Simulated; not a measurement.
`[CH3][GeH]([SH])[Cl]` + HCl → `[SH][GeH]([Cl])[Cl]` + CH₄ at 700 K and 1 bar (ligand exchange at a Ge–C bond).

Isolated molecules relaxed with PBE0-D4/def2-TZVP; ΔE leaves out vibrations. CBS: MP2 limit from def2 TZ/QZ plus the TZ coupled-cluster correction, frozen cores. This one scheme is used for every species. For Ge outer-core shells are correlated without core-valence functions, which leaves a few kJ/mol of doubt a bond. Scalar relativity is left out up to krypton. One conformer a species, not always the lowest.

```
               species  CCSD(T)/CBS energy (Eh)  H − E (kJ/mol)  S (J/(mol·K))
`[CH3][GeH]([SH])[Cl]`              -2974.80654           220.3          467.7
                   HCl               -460.38127            38.4          211.8
 `[SH][GeH]([Cl])[Cl]`              -3394.75336           115.5          442.9
                   CH₄                -40.46206           145.9          224.0
```

H − E and S are ideal-gas, rigid-rotor, harmonic terms from PBE0-D4/def2-TZVP, for one conformer and one mirror image of each species. 1 Eh = 2625.50 kJ/mol, R = 8.31446 J/(mol·K).

By hand: ΔE, ΔH, ΔS and ΔG.

ΔE = (-3394.75336) + (-40.46206) − (-2974.80654) − (-460.38127) = -0.02761 Eh = -72.5 kJ/mol. Δ(H − E) = 115.5 + 145.9 − 220.3 − 38.4 = 2.7, so ΔH = -69.8 kJ/mol. ΔS = 442.9 + 224.0 − 467.7 − 211.8 = -12.6 J/(mol·K). ΔG = -69.8 − 700 × (-12.6)/1000 = -61.0 kJ/mol.

By hand: the equilibrium constant, and the temperature at which ΔG would vanish if ΔH and ΔS stayed fixed.

log₁₀ K = −ΔG/(RT ln 10) = 4.6. ΔG = 0 at ΔH/ΔS = 5540 K, far beyond where these terms or the molecules hold.

The number of gas molecules stays the same, so ΔS is small and ΔH decides. A doubt of 5 kJ/mol in ΔE shifts log₁₀ K by 0.4 here. Other conformers and mirror images would add mixing entropy, several J/(mol·K) or more a flexible species. These are equilibria of isolated gas molecules and say nothing of rates. Largest T1 diagnostic: 0.010 (customary marks: 0.02 for closed shells, 0.045 for open ones).

Wall times of runs on species here (2 to 9 atoms): PBE0-D4/def2-TZVP relaxation (4 runs), 0.65 to 20 s each on 2 threads, plus one NVIDIA H100 GPU for 2 of the runs; PBE0-D4/def2-TZVP vibrational analysis (4 runs), 1.5 to 88 s each on 2 threads, plus one NVIDIA H100 GPU for 2 of the runs. The processor was AMD EPYC 7R13 (where recorded). Some hosts and some GPUs were shared with other jobs. The program was a development build.
